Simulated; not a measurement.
Q: The mean radii <r> (bohr) of the occupied orbitals of an atom or ion are listed with their occupations. All-electron calculation, scalar-relativistic Kohn-Sham, LDA (Slater exchange, Perdew-Wang correlation), spin-polarised, spherical densities, finite nucleus; Fermi nuclear charge, rms radius of each element as measured or else 0.836 A^(1/3) + 0.57 fm. Program: a radial shooting solver on a logarithmic mesh with Libxc functionals.

orbital  occ.      <r>
1s up       1  0.01088
1s down     1  0.01088
2s up       1  0.04561
2s down     1  0.04561
2p up       3  0.04466
2p down     3  0.04466
3s up       1   0.1184
3s down     1   0.1184
3p up       3   0.1263
3p down     3   0.1263
3d up       5   0.1160
3d down     5   0.1160
4s up       1   0.2532
4s down     1   0.2532
4p up       3   0.2798
4p down     3   0.2798
4d up       5   0.2888
4d down     5   0.2888
4f up       7   0.2763
4f down     7   0.2763
5s up       1   0.5056
5s down     1   0.5056
5p up       3   0.5792
5p down     3   0.5792
5d up       5   0.6617
5d down     5   0.6614
6s up       1    1.081
6s down     1    1.077
6p up       3    1.367
6p down     3    1.354
5f up       7   0.8641
5f down     7   0.8582
7s up       1    2.629
6d up       3    2.052

Name the element and its charge. Open shells, if any, are filled with parallel spins first.

A: Z = 106, seaborgium, charge +2: Sg2+ in [Rn] 5f14 6d3 7s1. The 1s radius gives Z: for a bare nucleus <r> = (2 gamma + 1)/(2Z) with gamma = sqrt(1 - (Z/c)^2), 0.0107 bohr for Z = 106, and screening makes it slightly larger (0.01088 here). The occupations add up to 104, and the charge is Z minus that.

Timing: the calculation behind this took 0.46 s (wall time) on one thread (processor not recorded).
